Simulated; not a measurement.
Al(NHMe2)H3 (C2H10AlN), relaxed as a singlet with RKS r2SCAN-D4/def2-SVP, starting from the GFN2-xTB geometry. Force threshold 0.02 eV/Å.

Start:

```xyz
14

Al   -1.605    0.722    0.391
N     0.008   -0.458   -0.031
C     1.026   -0.316    1.001
C     0.514   -0.140   -1.358
H    -0.315   -1.425   -0.033
H     0.585   -0.558    1.967
H     1.348    0.724    1.027
H     1.893   -0.959    0.820
H     1.347   -0.785   -1.652
H    -0.299   -0.239   -2.077
H     0.844    0.898   -1.363
H    -1.924    0.141    1.817
H    -2.509    0.263   -0.811
H    -0.913    2.131    0.302
```

**Question.** Estimate the energy that the relaxation releases and the steps that it takes.

**Answer.** 0.07 eV, in 4 steps; 5.5 s on 4 threads of Arm Neoverse V2 on a shared host. No frequencies were taken in this run, so the end may be a saddle point.

**Question.** Does the start keep its bonding?

**Answer.** By distances, no bond broke or formed. The bond that changes most is Al1–H14, from 1.57 to 1.61 Å (atoms count from 1).

**Question.** Predict the relaxed structure.

**Answer.** 
```xyz
14

Al   -1.6363    0.7189    0.4010
N     0.0128   -0.4434   -0.0331
C     1.0506   -0.3224    1.0067
C     0.5373   -0.1478   -1.3788
H    -0.3360   -1.4071   -0.0290
H     0.6223   -0.5901    1.9823
H     1.3831    0.7253    1.0505
H     1.9195   -0.9677    0.7906
H     1.3913   -0.7985   -1.6341
H    -0.2639   -0.2787   -2.1193
H     0.8642    0.9022   -1.4048
H    -1.9975    0.1513    1.8618
H    -2.5974    0.2860   -0.8141
H    -0.9501    2.1721    0.3204
```
Bond lengths: 2 × C–N 1.47 Å; 1 × Al–N 2.06 Å; 6 × C–H 1.10 Å; 3 × Al–H 1.61 Å; 1 × H–N 1.02 Å.
